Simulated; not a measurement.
Bk+, 96 electrons, occupied as [Rn] 5f9 7s1 (the NIST ground configuration). All-electron calculation, Dirac Kohn-Sham, Wu-Cohen GGA, spin-unpolarised, spherical densities, point nucleus; open shells are shared between the two j in proportion to 2j + 1. Program: a radial shooting solver on a logarithmic mesh with Libxc functionals.

Spin-orbit splittings of the eigenvalues, e(l+1/2) - e(l-1/2), with zeta = 2 splitting/(2l+1) and mean radii in bohr:

shell,occ.,splitting (eV),zeta (eV),<r> j=l-1/2,<r> j=l+1/2
2p,6,5003,3335,0.04175,0.05270
3p,6,1169,779.3,0.1270,0.1467
3d,10,229.3,91.73,0.1261,0.1317
4p,6,312.9,208.6,0.2909,0.3288
4d,10,56.33,22.53,0.3234,0.3345
4f,14,15.33,4.379,0.3190,0.3243
5p,6,78.79,52.53,0.6217,0.7022
5d,10,11.70,4.681,0.7742,0.8022
5f,9,1.459,0.4169,1.217,1.267
6p,6,12.14,8.093,1.491,1.762
6d,0,0.5980,0.2392,2.898,3.090
7p,0,1.024,0.6826,4.524,5.258

Timing: the run behind this needed 0.24 s on one thread of Arm Neoverse V2. The host was shared with other jobs.
